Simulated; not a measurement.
Reactions of GaH₅OSi (`[SiH3][O][GaH2]`).

Isolated molecules relaxed with PBE0-D4/def2-TZVP; ΔE leaves out vibrations. CCSD(T)/CBS adds triple-zeta CCSD(T) − MP2 to the extrapolated MP2 energy (def2 sets, frozen cores). This one scheme is used for every species, atoms too. Double bonds are as drawn, so ΔE can hold a change between cis and trans. Open shells (•) are unrestricted, without spin–orbit coupling. def2 core potentials past Kr. For Br, Ga, Ge, In outer-core shells are correlated without core-valence functions, so the limit isn't a true one: a few kJ/mol of doubt a bond, and 10 to 20 or more in all where bonds break to atoms. Scalar relativity is left out up to krypton. Each species was taken in one conformer, which may not be the lowest.

```tsv
reaction	CCSD(T)/CBS(def2) (kcal/mol)
`[SiH3][O][GaH2]` + H• → `[SiH3][O][GaH]`• + H₂	-24.0
`[SiH3][O][GaH2]` + `C[SiH](O)[GaH2]` → `O[SiH]([SiH3])[GaH2]` + `C[O][GaH2]`	?
`[SiH3][O][GaH2]` + `C[O][Zn][O]C` → `C[O][Zn][O][SiH3]` + `C[O][GaH2]`	-3.7
`[SiH3][O][GaH2]` + `C[SiH](F)Br` → `[SiH3][O][GaH][Br]` + `C[SiH2]F`	-7.5
`[SiH3][O][GaH2]` + `C[O][Ge]([F])([F])[O]C` → `[F][GaH][O][SiH3]` + `C[O][GeH]([F])[O]C`	-8.5
`[SiH3][O][GaH2]` + `O/C(Cl)=C/[SiH3]` → `O/C(Cl)=[CH]/[GaH2]` + `[SiH3]O[SiH3]`	-6.4
`[SiH3][O][GaH2]` + `BO` → `O[BH][GaH2]` + `O[SiH3]`	26.3
`[SiH3][O][GaH2]` + `[CH3][InH2]` → `[SiH3][InH2]` + `C[O][GaH2]`	37.0
`[SiH3][O][GaH2]` + `CCCO` → `CCCO[SiH3]` + `[OH][GaH2]`	?
`[SiH3][O][GaH2]` + `B1CN1` → `[GaH2][N]1BC1` + `O[SiH3]`	?
```

Problem. Fill in the missing values. (An estimate is asked.)

Solution. Computed: `[SiH3][O][GaH2]` + `C[SiH](O)[GaH2]` → `O[SiH]([SiH3])[GaH2]` + `C[O][GaH2]`: +48.0 kcal/mol; `[SiH3][O][GaH2]` + `CCCO` → `CCCO[SiH3]` + `[OH][GaH2]`: +2.8 kcal/mol; `[SiH3][O][GaH2]` + `B1CN1` → `[GaH2][N]1BC1` + `O[SiH3]`: +3.6 kcal/mol.

Largest T1 diagnostic: 0.017, for `C[O][Zn][O]C`.

Wall-clock times of runs on species here (2 to 15 atoms): PBE0-D4/def2-TZVP relaxation (27 runs), 0.15 s to 3 min each on 2 to 4 threads, plus one NVIDIA H100 GPU for 4 of the runs; PBE0-D4/def2-TZVP vibrational analysis (24 runs), 0.15 s to 4.6 min each on 2 to 4 threads, plus one NVIDIA H100 GPU for 3 of the runs. They ran on various AMD EPYC, Arm Neoverse and Intel Xeon processors (where recorded). Some hosts and some GPUs were shared, and the program was a development build.
